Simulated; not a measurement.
Relaxation of C4H15AlSi (21 atoms, charge 0, multiplicity 1), to a largest force component of 0.03 eV/Å in at most 50 steps.

All numbers below come from RHF/6-31G*.

```xyz
21
Properties=species:S:1:pos:R:3
Al -0.056 0.325 -0.082
H -0.148 0.495 1.473
C 1.737 0.151 -0.923
H 1.932 -0.914 -1.077
H 1.708 0.566 -1.931
C 2.911 0.770 -0.145
H 3.866 0.575 -0.625
H 2.810 1.849 -0.062
H 2.972 0.380 0.867
C -1.737 0.176 -1.132
H -2.265 -0.717 -0.791
H -2.390 1.002 -0.847
C -1.605 0.133 -2.664
H -2.570 0.023 -3.153
H -1.151 1.041 -3.052
H -0.983 -0.696 -2.991
Si 0.169 -2.847 1.435
H -0.539 -3.335 0.235
H 1.588 -3.236 1.354
H -0.446 -3.425 2.644
H 0.060 -1.381 1.487
```

**Question.** Where does it end, and by what steps?

**Answer.** It converged. The force dipped under the threshold on the way, but the program's further checks kept it going. After 21 steps the energy has fallen by 0.373 eV; H21 moved furthest, 0.85 Å.

```csv
step,energy less start (eV),largest force component (eV/Å),accepted
0,0.0000,0.852,yes
1,-0.1722,0.436,yes
2,-0.2708,0.239,yes
3,-0.3230,0.234,yes
4,-0.3434,0.176,yes
5,-0.3515,0.100,yes
6,-0.3478,0.203,no
7,-0.3528,0.039,yes
8,-0.3568,0.076,yes
9,-0.3623,0.095,yes
10,-0.3648,0.059,yes
11,-0.3665,0.032,yes
12,-0.3674,0.028,yes
13,-0.3680,0.046,yes
14,-0.3687,0.041,yes
15,-0.3703,0.088,yes
16,-0.3703,0.114,no
17,-0.3715,0.029,yes
18,-0.3720,0.022,yes
19,-0.3725,0.046,yes
20,-0.3727,0.033,yes
21,-0.3731,0.012,yes
```

```xyz
21
Properties=species:S:1:pos:R:3
Al -0.046 0.760 -0.111
H -0.143 1.262 1.400
C 1.728 0.607 -0.989
H 1.770 -0.332 -1.543
H 1.784 1.379 -1.761
C 2.958 0.721 -0.073
H 3.889 0.646 -0.629
H 2.975 1.669 0.458
H 2.971 -0.063 0.680
C -1.735 0.449 -1.107
H -2.413 -0.121 -0.469
H -2.227 1.418 -1.225
C -1.625 -0.232 -2.481
H -2.594 -0.341 -2.961
H -0.993 0.336 -3.159
H -1.193 -1.226 -2.403
Si 0.152 -3.211 1.283
H -0.425 -4.129 0.286
H 1.569 -3.538 1.515
H -0.603 -3.291 2.545
H 0.062 -1.828 0.760
```

Whether the end is a true minimum wasn't checked by a vibrational analysis.

Run time: 3.6 min on 2 threads of Intel(R) Xeon(R) Processor @ 2.50GHz (Skylake/Cascade Lake), with other jobs on the host, peak memory 0.33 GiB.
